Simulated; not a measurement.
Results of a calculation; reference values are marked as such.
Species: Sb4+. Configuration: [Kr] 4d10 5s1 (the NIST ground configuration).

Code: a radial shooting solver on a logarithmic mesh with Libxc functionals. Model: Dirac Kohn-Sham, PW91, spin-unpolarised, spherical densities, finite nucleus; Fermi nuclear charge, rms radius 4.6802 fm.

Energy parts (eV):
part                       energy
total                 -176352.043
kinetic                186084.236
electron-nucleus      -426172.943
Hartree                 68372.530
exchange-correlation    -4635.866

Orbitals (lengths in bohr, moments of r in powers of bohr; r(max) is where P^2 peaks):
[
 {"orbital": "1s1/2", "occ.": "2", "eigenvalue (eV)": "-30330.49", "r(max)": "0.01835", "<r>": "0.02842", "small-component weight": "3.52e-02"},
 {"orbital": "2s1/2", "occ.": "2", "eigenvalue (eV)": "-4650.848", "r(max)": "0.1038", "<r>": "0.1222", "small-component weight": "7.47e-03"},
 {"orbital": "2p1/2", "occ.": "2", "eigenvalue (eV)": "-4354.400", "r(max)": "0.07982", "<r>": "0.1032", "small-component weight": "7.49e-03"},
 {"orbital": "2p3/2", "occ.": "4", "eigenvalue (eV)": "-4102.466", "r(max)": "0.08443", "<r>": "0.1087", "small-component weight": "7.14e-03"},
 {"orbital": "3s1/2", "occ.": "2", "eigenvalue (eV)": "-946.5504", "r(max)": "0.3001", "<r>": "0.3303", "small-component weight": "2.18e-03"},
 {"orbital": "3p1/2", "occ.": "2", "eigenvalue (eV)": "-825.2953", "r(max)": "0.2864", "<r>": "0.3208", "small-component weight": "2.12e-03"},
 {"orbital": "3p3/2", "occ.": "4", "eigenvalue (eV)": "-778.8068", "r(max)": "0.2969", "<r>": "0.3321", "small-component weight": "2.02e-03"},
 {"orbital": "3d3/2", "occ.": "4", "eigenvalue (eV)": "-564.5092", "r(max)": "0.2425", "<r>": "0.3033", "small-component weight": "1.91e-03"},
 {"orbital": "3d5/2", "occ.": "6", "eigenvalue (eV)": "-554.8471", "r(max)": "0.2455", "<r>": "0.3069", "small-component weight": "1.88e-03"},
 {"orbital": "4s1/2", "occ.": "2", "eigenvalue (eV)": "-191.6031", "r(max)": "0.7227", "<r>": "0.7899", "small-component weight": "6.00e-04"},
 {"orbital": "4p1/2", "occ.": "2", "eigenvalue (eV)": "-150.5414", "r(max)": "0.7456", "<r>": "0.8307", "small-component weight": "5.39e-04"},
 {"orbital": "4p3/2", "occ.": "4", "eigenvalue (eV)": "-141.9054", "r(max)": "0.7700", "<r>": "0.8593", "small-component weight": "5.10e-04"},
 {"orbital": "4d3/2", "occ.": "4", "eigenvalue (eV)": "-76.7124", "r(max)": "0.8396", "<r>": "1.004", "small-component weight": "3.72e-04"},
 {"orbital": "4d5/2", "occ.": "6", "eigenvalue (eV)": "-75.4356", "r(max)": "0.8486", "<r>": "1.016", "small-component weight": "3.64e-04"},
 {"orbital": "4f5/2", "occ.": "0", "eigenvalue (eV)": "-19.3262", "r(max)": "2.291", "<r>": "2.637", "small-component weight": "5.87e-05"},
 {"orbital": "4f7/2", "occ.": "0", "eigenvalue (eV)": "-19.3075", "r(max)": "2.298", "<r>": "2.643", "small-component weight": "5.82e-05"},
 {"orbital": "5s1/2", "occ.": "1", "eigenvalue (eV)": "-49.8680", "r(max)": "1.769", "<r>": "1.951", "small-component weight": "1.20e-04"},
 {"orbital": "5p1/2", "occ.": "0", "eigenvalue (eV)": "-39.8391", "r(max)": "1.973", "<r>": "2.197", "small-component weight": "9.62e-05"},
 {"orbital": "5p3/2", "occ.": "0", "eigenvalue (eV)": "-38.6432", "r(max)": "2.035", "<r>": "2.260", "small-component weight": "9.19e-05"},
 {"orbital": "5d3/2", "occ.": "0", "eigenvalue (eV)": "-24.9549", "r(max)": "2.706", "<r>": "2.952", "small-component weight": "5.93e-05"},
 {"orbital": "5d5/2", "occ.": "0", "eigenvalue (eV)": "-24.8018", "r(max)": "2.729", "<r>": "2.971", "small-component weight": "5.89e-05"},
 {"orbital": "6s1/2", "occ.": "0", "eigenvalue (eV)": "-22.4937", "r(max)": "3.726", "<r>": "3.803", "small-component weight": "4.68e-05"}
]

The highest occupied level is 5s1/2 at -49.868 eV. The density falls to 0.001 e/bohr^3 at r = 3.13 bohr. The electron density at the nucleus is 2.089e+05 e/bohr^3. Summed over all electrons, <r^2> = 24.83 bohr^2, which gives a Langevin (diamagnetic) susceptibility term of -19.7 x 10^-6 cm^3/mol.

The calculation behind this took 0.18 s on one thread (processor not recorded).
